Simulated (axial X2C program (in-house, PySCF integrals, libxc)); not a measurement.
**Working with the constants of NaFr**

A bond curve at the CCSD(T) level, with spin–orbit coupling, was computed with an axial X2C code built on PySCF integrals (basis Fr dyall-cv3z [16s18p12d6f1g], Na dyall-cv3z [9s8p5d2f] (cores contracted in-house)) for the state Ω = 0 (closed shell). Its fit gives Re = 3.9130 Å, ωe = 94.4 cm⁻¹, ωexe = 0.299 cm⁻¹ and αe = 2.128e-04 cm⁻¹; the masses are 223.0197 and 22.9898 u. Two-component means X2C with spin–orbit coupling and atomic mean-field Coulomb and Gaunt terms.

Correlated methods: 10 electrons correlated (number of frozen shells: Fr 5 s, 4 p, 3 d, 1 f; Na 2 s, 1 p), 318 virtual spin orbitals or spinors in MP2, 90 natural virtuals in coupled cluster.

Q: Find the reduced mass, Be and the force constant.

A: From the CCSD(T) values: μ = 20.8414 u. Be = 16.8576/(μ Re²) = 0.05283 cm⁻¹. k = 5.8918×10⁻⁷ μ ωe² = 0.109 mdyn/Å.

Q: Estimate De from a Morse curve and compare with the computed well depth of 0.551 eV to Fr + Na.

A: De(Morse) = ωe²/(4ωexe) = 0.924 eV against 0.551 eV computed, a ratio of 1.68. The extrapolation overshoots: the well softens faster than a Morse curve, or the lowest atomic limit lies below the one to which the curve heads.

Q: Estimate the centrifugal constant by the Kratzer relation.

A: D = 4Be³/ωe² = 6.62e-08 cm⁻¹.

Q: Where do the fundamental and the first overtone lie?

A: ν(1←0) = ωe − 2ωexe = 93.8 cm⁻¹; ν(2←0) = 2ωe − 6ωexe = 187.0 cm⁻¹.

Q: A Morse curve ties αe to the other constants (Pekeris). How well does that hold?

A: αe(Morse) = 6Be²/ωe × (√(ωexe/Be) − 1) = 2.446e-04 cm⁻¹; the CCSD(T) curve gives 2.128e-04 cm⁻¹, a ratio of 1.15.

The state is a single determinant with fixed occupations, the lowest that a limited PBE0 search found. Dissociation energies refer to the lowest single-determinant-based atoms at the same level and basis. CCSD and (T) use frozen natural virtuals with an MP2 correction for the truncation; (T) itself is uncorrected, so its De runs slightly low. With the outer-core shells frozen, correlated bond lengths of heavy atoms tend to come out a few hundredths of an ångström too long.

Cost: the run behind this (2 atoms in its input) took 29 s (wall time) on one thread of Arm Neoverse V1. The host was shared with other jobs, which can slow a run.
